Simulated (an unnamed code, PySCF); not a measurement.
Ligand exchange on a metal centre used in film growth or etching (Mo F-OH). All species are isolated molecules in the gas phase. One relaxed conformer stands for each flexible species; it need not be the lowest. In the def2 sets, heavy atoms carry core potentials. Quantity: redistribution energy (mixed species minus the weighted end members). Level 1: PBE-D3(BJ)/def2-TZVP // TPSS-D3(BJ)/def2-SVP (PySCF). Level 2: frozen-core CCSD(T)/def2-TZVPP // TPSS-D3(BJ)/def2-SVP (unnamed code).

| case | level 1 (kcal/mol) | level 2 (kcal/mol) |
|---|---|---|
| 3 of 6 F replaced by OH: [Mo(F)3(OH)3] | -6.1 | -6.1 |
| 4 of 6 F replaced by OH: [Mo(F)2(OH)4] | -5.2 | -5.3 |
| 5 of 6 F replaced by OH: [Mo(F)(OH)5] | -3.3 | withheld |
| 2 of 6 F replaced by OH: [Mo(F)4(OH)2] | -3.0 | -2.9 |
| 1 of 6 F replaced by OH: [Mo(F)5(OH)] | -1.4 | -1.8 |

### Question
Fit level 2 = a + b·x to the 4 complete rows by least squares, with x = level 1 in kcal/mol. Give a, b and the rms residual, and predict the withheld value.

### Answer
Means of the 4 rows: x̄ = -3.925, ȳ = -4.025 kcal/mol. Σ(x − x̄)² = 13.588 and Σ(x − x̄)(y − ȳ) = 12.797, so b = 0.942 and a = ȳ − b·x̄ = -0.33 kcal/mol. The rms residual is 0.15 kcal/mol. At x = -3.3 the line gives -3.4 kcal/mol. The run for 5 of 6 F replaced by OH: [Mo(F)(OH)5] gave -3.6 kcal/mol, so the line is off by 0.2 kcal/mol, within twice the rms residual.

Codes: unnamed code, PySCF.
